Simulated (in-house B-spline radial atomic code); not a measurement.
A calculation on the curium ion Cm⁷⁺ (an excited or competing configuration): its settings, and results tabulated from the run. Method: Dirac-Hartree-Fock, average of configuration, Fermi nucleus of rms radius 5.81532 fm. Calculated with a B-spline radial code for spherical atoms.

Command:
```bash
python run_scf.py task.json out
```
Settings (nuclear radius in fm, mass in u):
```
Z                96
configuration    [Xe] 4f14 5d9 5f5 5g1 6s2 6p4
hamiltonian      dirac
method           hf
spin_polarised   False
nucleus          fermi
rms_radius       5.81532
atomic_mass      247.07035
speed_of_light   137.035999084
```

Output (hartree, bohr):
```
 radial grid: 67 intervals, B-splines of order 8, outer radius 24.9351 bohr

 iter        energy (Eh)    residual
    1      -31282.798831    2.10e+00
    2      -31300.081451    5.52e-01
    3      -31305.941965    1.30e-01
    4      -31306.301923    3.94e-02
    5      -31306.334140    1.31e-02
    6      -31306.337465    3.27e-03
    7      -31306.337647    2.54e-04
    8      -31306.337648    7.52e-05
    9      -31306.337648    1.87e-06
   10      -31306.337648    3.17e-07

 total energy                    -31306.33765
 kinetic                           39198.3809
 electron-nucleus                 -81249.2302
 electron-electron                 10744.5117

 first-order corrections (not in the total)
   Gaunt                            49.1377
   retardation                      -5.1552
   frequency dependence             -1.2375
   self-energy                      40.8756
   Uehling                         -10.9026
   Wichmann-Kroll                    0.6082
   recoil                            0.0387

 orbital      occ     eigenvalue          <r>       <r^2>       <1/r>     <1/r^2>     <1/r^3>       r_max    small
 1s1/2      2.000     -4752.3173    0.0128071 0.000231814     132.363     49581.4           -    0.007512  1.41e-01
 2s1/2      2.000      -912.9136    0.0528819  0.00338774     33.8036     8193.11           -     0.04544  3.35e-02
 2p1/2      2.000      -880.8321    0.0426063  0.00231586     33.7458     2653.47           -     0.03207  3.36e-02
 2p3/2      4.000      -706.4822    0.0533586  0.00347286     23.9328     788.085     41204.1      0.0415  2.79e-02
 3s1/2      2.000      -240.0236     0.137835   0.0219151     12.2496        1952           -      0.1285  1.16e-02
 3p1/2      2.000      -225.4122      0.12927   0.0196309     12.1493     658.289           -      0.1187  1.15e-02
 3p3/2      4.000      -184.3980     0.148473   0.0256638     9.55833     199.207     10447.4      0.1372  9.87e-03
 3d3/2      4.000      -161.6266     0.127901   0.0192068     9.44082     112.572     1857.85      0.1053  9.73e-03
 3d5/2      6.000      -153.5713     0.133508   0.0208011     8.94064     98.4232     1395.89      0.1102  9.32e-03
 4s1/2      2.000       -67.5165     0.298386    0.100619     5.24456     537.121           -      0.2854  4.25e-03
 4p1/2      2.000       -60.7919     0.296172   0.0999369     5.13366     179.836           -      0.2812  4.15e-03
 4p3/2      4.000       -49.7323     0.332276    0.125448     4.27228     55.9719     2839.07      0.3159  3.55e-03
 4d3/2      4.000       -39.0707     0.327835    0.123835     4.08626     30.4406     478.679      0.3035  3.32e-03
 4d5/2      6.000       -37.0539     0.338625    0.131884     3.91113     26.6835     350.022      0.3135  3.17e-03
 5s1/2      2.000       -18.9678     0.614861    0.422112     2.34215       140.4           -       0.587  1.40e-03
 5p1/2      2.000       -16.1529     0.636426    0.454293      2.2321     45.1442           -      0.6014  1.30e-03
 5p3/2      4.000       -13.3779     0.709994    0.564878     1.91851     14.3615     689.535        0.67  1.10e-03
 4f5/2      6.000       -23.0045     0.324016    0.122254     3.65205      16.107     88.2006      0.2645  2.82e-03
 4f7/2      8.000       -22.4673     0.329219    0.126053     3.58653     15.4712     82.1658      0.2688  2.75e-03
 5d3/2      3.600        -9.1664     0.776502     0.68222     1.71751     7.11916     101.258      0.7137  9.14e-04
 5d5/2      5.400        -8.7365      0.80145    0.726284     1.65148     6.24579     73.0329      0.7361  8.65e-04
 5f5/2      2.143        -4.1825      1.01764     1.19782     1.26333      2.6986     11.7287      0.8661  5.35e-04
 5f7/2      2.857        -4.1203      1.03338     1.23455     1.24148     2.58647     10.8304      0.8795  5.20e-04
 5g7/2      0.444        -1.3408      3.03861     10.3413    0.378772    0.173281    0.104564       2.781  4.96e-05
 5g9/2      0.556        -1.3423      3.03198     10.2987    0.379687    0.174114    0.105194       2.774  4.99e-05
 6s1/2      2.000        -5.8237      1.27021     1.79119     1.06222     33.9295           -       1.201  4.06e-04
 6p1/2      1.333        -4.8687      1.36053     2.05943    0.985027      10.468           -       1.279  3.60e-04
 6p3/2      2.667        -4.2414      1.51308     2.54208    0.862995     3.39225     153.041       1.426  2.97e-04

 Slater integrals (Eh)
   F0(5f5/2,5f5/2)               0.885816
   F2(5f5/2,5f5/2)               0.456691
   F4(5f5/2,5f5/2)               0.303983
   F0(5f5/2,5f7/2)               0.878966
   F2(5f5/2,5f7/2)               0.453303
   F4(5f5/2,5f7/2)               0.301716
   G2(5f5/2,5f7/2)               0.452640
   G4(5f5/2,5f7/2)               0.301344
   G6(5f5/2,5f7/2)               0.223387
   F0(5f5/2,5g7/2)               0.373512
   F2(5f5/2,5g7/2)               0.084522
   F4(5f5/2,5g7/2)               0.037458
   G1(5f5/2,5g7/2)               0.052677
   G3(5f5/2,5g7/2)               0.031024
   G5(5f5/2,5g7/2)               0.021427
   F0(5f5/2,5g9/2)               0.374382
   F2(5f5/2,5g9/2)               0.085047
   F4(5f5/2,5g9/2)               0.037772
   G3(5f5/2,5g9/2)               0.031333
   G5(5f5/2,5g9/2)               0.021644
   G7(5f5/2,5g9/2)               0.016386
   F0(5f5/2,6p1/2)               0.734898
   G2(5f5/2,6p1/2)               0.220489
   F0(5f5/2,6p3/2)               0.679383
   (list cut)
```

Run time, properties included: 2.4 s on 1 thread of Arm Neoverse V1 (shared host).

For the Dirac Hamiltonian the kinetic term is c α·p + (β - 1)c².
